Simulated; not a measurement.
Consider the redistribution: `C=C[SiH](F)S[SiH2]Cl` + `C[O][GeH2][Cl]` → `C=C[SiH](F)OC` + `Cl[SiH2][S][GeH2][Cl]`.

Computed with an electronic-structure code on PBE0-D4/def2-TZVP structures; ΔE is electronic, products minus reactants. CBS: MP2 limit from def2 TZ/QZ plus the TZ coupled-cluster correction, frozen cores. For Ge outer-core shells are correlated without core-valence functions, which leaves a few kJ/mol of doubt a bond. Scalar relativity is left out up to krypton. Each species was taken in one conformer, which may not be the lowest.

| species | CCSD(T)/CBS(def2) energy (Eh) |
| --- | --- |
| `C=C[SiH](F)S[SiH2]Cl` | -1615.38195 |
| `C[O][GeH2][Cl]` | -2652.16457 |
| `C=C[SiH](F)OC` | -582.50358 |
| `Cl[SiH2][S][GeH2][Cl]` | -3685.06874 |

Problem. Work out ΔE.

Solution. ΔE = (-582.50358) + (-3685.06874) − (-1615.38195) − (-2652.16457) = -0.02580 Eh = -0.70 eV.

Largest T1 diagnostic among the species: 0.012.

In def2-TZVPP, CCSD(T) changes the Hartree–Fock value by +0.09 eV (the triples alone add +0.02 eV) and MP2 changes it by +0.10 eV. From PBE to PBE0 (25 % exact exchange), in def2-TZVPP and without D4, ΔE moves by −0.04 eV.

Wall-clock times of runs on species here (9 to 13 atoms): PBE0-D4/def2-TZVPP single point (4 runs), 2.2 to 15 s each on 2 to 4 threads, plus one NVIDIA H100 GPU for 3 of the runs; PBE0-D4/def2-TZVP vibrational analysis, 90 s on 4 threads. They ran on AMD EPYC 7B13 or AMD EPYC 7R13. The hosts and some GPUs were shared, and the program was a development build.
